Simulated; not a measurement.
All-electron atom: Ce38+ in [Ne] 3s2 3p4 3d2 4p2 (not the ground configuration).

Method: Dirac Kohn-Sham, LDA (Slater exchange, Perdew-Wang correlation), spin-unpolarised, spherical densities, finite nucleus; open shells fill j = l - 1/2 first; Fermi nuclear charge, rms radius 4.8771 fm; computed with a radial shooting solver on a logarithmic mesh with Libxc functionals.

Energy parts (eV):
total: -207440.88
kinetic: 224871.94
electron-nucleus: -461582.04
Hartree: 32768.33
exchange-correlation: -3499.11

Orbitals (lengths in bohr, moments of r in powers of bohr):
orbital  occ.  eigenvalue (eV)      <r^4>
1s1/2       2        -42355.85  1.779e-06
2s1/2       2        -8526.421  0.0002790
2p1/2       2        -8192.539  0.0001742
2p3/2       4        -7738.732  0.0002156
3s1/2       2        -3151.259   0.008439
3p1/2       2        -3024.235   0.007376
3p3/2       2        -2915.123   0.008492
3d3/2       2        -2721.182   0.005400
3d5/2       0        -2695.632   0.005639
4s1/2       0        -1601.448     0.1037
4p1/2       2        -1547.097     0.1008
4p3/2       0        -1507.443     0.1116
4d3/2       0        -1427.081    0.09725
4d5/2       0        -1417.644     0.1001
4f5/2       0        -1342.287    0.06245
4f7/2       0        -1338.976    0.06328
5p1/2       0        -938.7948     0.7208
5p3/2       0        -919.8780     0.7814

The highest occupied level is 4p1/2 at -1547.1 eV. The configuration is held as typed, so some empty levels lie below it. Summed over all electrons, <r^2> = 1.178 bohr^2, which gives a Langevin (diamagnetic) susceptibility term of -0.933 x 10^-6 cm^3/mol. The electron density at the nucleus is 3.818e+05 e/bohr^3.

The run behind this took 0.09 s of wall time on one thread (processor not recorded).
